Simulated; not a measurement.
Neutral seaborgium, configuration [Hg] 5f14 6p5 6d4 7s2 7d1 (not the ground configuration). Method: Dirac Kohn-Sham, PBEsol, spin-unpolarised, spherical densities, finite nucleus; open shells are shared between the two j in proportion to 2j + 1; Fermi nuclear charge, rms radius 5.97 fm (estimated from 0.836 A^(1/3) + 0.57 fm); computed with a radial shooting solver on a logarithmic mesh with Libxc functionals.

Normalised radial functions P(r) = r R(r) (large component), r in bohr:

```
   r/bohr * 7s1/2, o 6d5/2, + 7d3/2 (the largest magnitude, 0.725, reaches the edge; | marks zero, & curves that meet)
 0.002343                             & *
 0.003332                             & *
 0.004776                             & *
 0.006791                             & *
 0.009733                             &*
  0.01384                            *&
  0.01984                           * +o
  0.02821                          *  + o
  0.04043                           * |+  o
  0.05749                             |+*   o
  0.08174                             |+   *o
   0.1172                             + &
   0.1666                        &   +|
   0.2388                     o   *  +|
   0.3395                             &     *
   0.4866                             | +   *     o
    0.692                     *       |+      o
   0.9918                 *o        + |
     1.41   o                      +  |     *
    2.005  o                        + |                       *
    2.874           o                 |+                      *
    4.087                     o       |    +       *
    5.858                           o |  *     +
    8.329                             &           +
    11.94                             &          +
    16.98                             &    +
    24.33                             &+
     34.6                             &
```

7s1/2: eigenvalue -11.877 eV, 6 radial nodes at r = 0.0116, 0.0498, 0.129, 0.279, 0.574, 1.28 bohr, <r> = 2.75 bohr, 90 % of the charge inside 3.96 bohr. 6d5/2: eigenvalue -9.386 eV, 3 radial nodes at r = 0.130, 0.335, 0.815 bohr, <r> = 2.16 bohr, 90 % of the charge inside 3.29 bohr. 7d3/2: eigenvalue -0.731 eV, 4 radial nodes at r = 0.124, 0.322, 0.774, 2.59 bohr, <r> = 10.5 bohr, 90 % of the charge inside 15.4 bohr.

Time and hardware: the run behind this took 0.33 s of wall time on one thread of Arm Neoverse N1. The host was shared with other jobs, which can slow a run.
